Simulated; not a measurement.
Dy3+, 63 electrons, occupied as [Kr] 4d10 4f10 5s2 5p5 (not the ground configuration).

Method: scalar-relativistic Kohn-Sham, BLYP, spin-polarised, spherical densities, finite nucleus; open shells are filled with parallel spins first (spin-orbit coupling, left out, can overturn this in heavy ions); Fermi nuclear charge, rms radius 5.2218 fm; computed with a radial shooting solver on a logarithmic mesh with Libxc functionals.

Energy parts (eV):
total: -330749.40
kinetic: 356782.98
electron-nucleus: -807592.80
Hartree: 127222.51
exchange-correlation: -7162.10

Orbitals (lengths in bohr, moments of r in powers of bohr; r(90%) holds 90 % of the orbital's charge):
| orbital | occ. | eigenvalue (eV) | r(90%) | <r^2> |
|---|---|---|---|---|
| 1s up | 1 | -53685.28 | 0.0382 | 0.0006094 |
| 1s down | 1 | -53685.21 | 0.0382 | 0.0006094 |
| 2s up | 1 | -8963.470 | 0.139 | 0.009520 |
| 2s down | 1 | -8963.398 | 0.139 | 0.009520 |
| 2p up | 3 | -7957.686 | 0.129 | 0.007705 |
| 2p down | 3 | -7957.600 | 0.129 | 0.007705 |
| 3s up | 1 | -2016.877 | 0.344 | 0.06289 |
| 3s down | 1 | -2015.281 | 0.344 | 0.06283 |
| 3p up | 3 | -1708.041 | 0.349 | 0.06316 |
| 3p down | 3 | -1706.442 | 0.349 | 0.06309 |
| 3d up | 5 | -1310.408 | 0.330 | 0.05286 |
| 3d down | 5 | -1309.170 | 0.330 | 0.05278 |
| 4s up | 1 | -422.4157 | 0.762 | 0.3173 |
| 4s down | 1 | -418.8185 | 0.762 | 0.3174 |
| 4p up | 3 | -320.7676 | 0.818 | 0.3593 |
| 4p down | 3 | -317.2134 | 0.818 | 0.3594 |
| 4d up | 5 | -182.3091 | 0.918 | 0.4324 |
| 4d down | 5 | -178.7925 | 0.919 | 0.4330 |
| 4f up | 7 | -32.2579 | 1.44 | 0.9126 |
| 4f down | 3 | -28.9736 | 1.49 | 0.9738 |
| 5s up | 1 | -77.7589 | 1.84 | 1.844 |
| 5s down | 1 | -75.2183 | 1.86 | 1.875 |
| 5p up | 3 | -53.3499 | 2.17 | 2.509 |
| 5p down | 2 | -51.2268 | 2.21 | 2.582 |

The highest occupied level is 4f down at -28.974 eV. Spin moment in Bohr magnetons: 5. Summed over all electrons, <r^2> = 33.94 bohr^2, which gives a Langevin (diamagnetic) susceptibility term of -26.9 x 10^-6 cm^3/mol.

Run time: the run behind this took 0.26 s on one thread (processor not recorded).
